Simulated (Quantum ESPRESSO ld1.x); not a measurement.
The numbers below are computed, except where a source is named.
Question: Species: the fermium ion Fm+. Configuration: [Hg] 5f12 6p5.75 7s1.25 (fractional occupations, a model configuration). Level of theory: Dirac Kohn-Sham, relativistic LDA (MacDonald-Vosko exchange, VWN5 correlation), spin-unpolarised, spherical densities, point nucleus; open shells are shared between the two j in proportion to 2j + 1 (ld1.x of Quantum ESPRESSO 7.5). Some entries of the table are withheld. Estimate them.

orbital     occ.  eigenvalue (hartree)  <1/r> (bohr^-1)  <r> (bohr)
1s1/2          2              -5195.82            144.0     0.01203
2s1/2          2              -1003.40            37.10     0.04963
2p1/2          2              -969.539            36.86     0.03973
2p3/2          4              -758.053            25.03     0.05106
3s1/2          2              -260.177              (1)      0.1298
3p1/2          2              -244.936            13.20      0.1213
3p3/2          4              -195.059            10.04      0.1416
3d3/2          4              -172.053            9.955      0.1214
3d5/2          6              -162.418            9.379      0.1272
4s1/2          2              -69.5302            5.720      0.2799
4p1/2          2              -62.5203            5.596      0.2769
4p3/2          4              -48.9586            4.510      0.3157
4d3/2          4              -38.1440            4.344      0.3090
4d5/2          6              -35.7255            4.140      0.3201
4f5/2          6              -21.3958            3.906      0.3024
4f7/2          8              -20.7208            3.829      0.3077
5s1/2          2              -16.1800            2.601      0.5680
5p1/2          2              -13.2919            2.484      0.5853
5p3/2          4              -9.75491            2.065      0.6670
5d3/2          4              -5.59255            1.848      0.7287
5d5/2          6              -5.06780            1.764      0.7568
6s1/2          2              -2.48084            1.075       1.256
6p1/2    1.91667              -1.62696              (2)         (3)
6p3/2    3.83333              -1.08880              (4)         (5)
5f5/2    5.14286              -0.52204            1.235       1.092
5f7/2    6.85714              -0.44934            1.192       1.136
7s1/2       1.25              -0.37579           0.3664       3.418

Answer: 
(1) 3s1/2 <1/r> (bohr^-1): 13.34
(2) 6p1/2 <1/r> (bohr^-1): 0.9504
(3) 6p1/2 <r> (bohr): 1.402
(4) 6p3/2 <1/r> (bohr^-1): 0.7656
(5) 6p3/2 <r> (bohr): 1.686

Run time: the run behind this needed 1.1 s of wall time on one thread (processor not recorded).
